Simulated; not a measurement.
A set of 12 reactions (group exchange), with CCSD(T)/CBS values in kJ/mol:

```
                                                                          reaction     ΔE
                               `NB[SeH]` + `CC(C)(C)CO` → `NB([SeH])CO` + `CC(C)C`  -16.5
                                                 `BCC(B)O` + CH₄ → `BCC(B)C` + H₂O  -60.2
                           `N[SiH2]C=S` + `CS[SiH2]O` → `CS[SiH2][SiH2]N` + `OC=S`  131.7
                                                 `COCBC=N` + CH₄ → `CBCOC` + `C=N`    2.7
                      `[CH3][Sb]([CH3])[SH]` + `C#CS` → `[CH3][SbH][SH]` + `C#CSC`   35.1
        `[SiH3]S[CH2][GeH3]` + `F[SiH2][AlH2]` → `F[SiH2][AlH][GeH3]` + `CS[SiH3]`  -48.0
            `C[CH](C)[Al]([OH])[OH]` + `O[SiH3]` → `O[SiH2][Al]([OH])[OH]` + `CCC`  -17.8
                               `F[SiH2][InH2]` + SiH₄ → `[SiH3][SiH2][InH2]` + H–F  100.0
      `[F][GeH2][O][SiH3]` + `C1=C[SiH2]1` → `[SiH3]C1=C[SiH2]1` + `[OH][GeH2][F]`   78.6
`[OH][Ga]([F])[CH2][SiH3]` + `CC#CC(F)F` → `[OH][GaH][CH2][SiH3]` + `CC#CC(F)(F)F`  126.8
               `C[N]([SiH3])[AlH][F]` + `FCCF` → `F[CH2][AlH][F]` + `CN([SiH3])CF`  130.7
                                     `B[SiH](C)S` + SiH₄ → `B[SiH](C)[SiH3]` + H₂S   54.5
```

Isolated molecules relaxed with PBE0-D4/def2-TZVP; ΔE leaves out vibrations. CCSD(T)/CBS adds triple-zeta CCSD(T) − MP2 to the extrapolated MP2 energy (def2 sets, frozen cores). This one scheme is used for every species. DFT in def2-TZVPP. B3LYP here is the variant with VWN-RPA as its local correlation; programs differ in this. def2 core potentials past Kr. For Ga, Ge, In, Sb, Se outer-core shells are correlated without core-valence functions, which leaves a few kJ/mol of doubt a bond. Scalar relativity is left out up to krypton. Each species was taken in one conformer, which may not be the lowest.

Question: Give the mean, mean absolute and largest difference (level minus CCSD(T)/CBS, kJ/mol) for: PBE0-D4, B3LYP-D4, ωB97X-V, PBE, PBE0, HF/def2-TZVPP, MP2/def2-TZVPP, CCSD/def2-TZVPP, CCSD(T)/def2-TZVPP, HF/def2-QZVPP, SCS-MP2/def2-QZVPP, HF/CBS(def2), MP2/CBS(def2), CCSD/CBS(def2). (Estimate.)

Answer: The calculation gave: 
```
             level   mean  mean absolute  largest
           PBE0-D4  -10.7           10.7    -31.8
          B3LYP-D4   -1.9            7.3     23.3
           ωB97X-V   -2.0            6.1    -16.4
               PBE  -13.7           13.7    -40.0
              PBE0  -10.2           10.2    -28.9
     HF/def2-TZVPP   11.5           15.9     69.7
    MP2/def2-TZVPP    2.3            4.7    -13.3
   CCSD/def2-TZVPP    1.8            2.9     14.2
CCSD(T)/def2-TZVPP    0.0            1.8      4.9
     HF/def2-QZVPP   12.2           16.4     68.2
SCS-MP2/def2-QZVPP    5.5            5.7     13.8
      HF/CBS(def2)   12.3           16.5     68.0
     MP2/CBS(def2)    2.4            5.7    -18.2
    CCSD/CBS(def2)    1.8            2.7      9.4
```

The largest T1 diagnostic in the set is 0.018, for `OC=S` (customary mark 0.02).

CCSD(T)/CBS is a level of theory with its own doubt, and the functionals carry their triple-zeta basis error, so these figures describe this set and don't rank the functionals.

Wall-clock times of runs on species here (2 to 18 atoms): PBE0-D4/def2-TZVPP single point (46 runs), 0.15 to 14 s each on 2 to 4 threads, plus one NVIDIA H100 GPU for 3 of the runs; B3LYP-D4/def2-TZVPP single point (46 runs), 0.25 to 15 s each on 2 to 4 threads, plus one NVIDIA H100 GPU for 3 of the runs; CCSD(T)/def2-QZVPP single point (9 runs), 0.75 s to 2.2 min each on 2 threads, plus one NVIDIA H100 GPU for one of the runs; MP2/def2-QZVPP single point (37 runs), 4.3 to 56 s each on 2 to 4 threads, plus one NVIDIA H100 GPU for 3 of the runs; CCSD(T)/def2-TZVPP single point (46 runs), 0.25 s to 13 min each on 2 to 4 threads, plus one NVIDIA H100 GPU for 4 of the runs; PBE0-D4/def2-TZVP vibrational analysis (31 runs), 0.8 s to 5.8 min each on 2 to 4 threads. They ran on various AMD EPYC, Arm Neoverse and Intel Xeon processors (where recorded). Some hosts and some GPUs were shared with other jobs. The program was a development build.
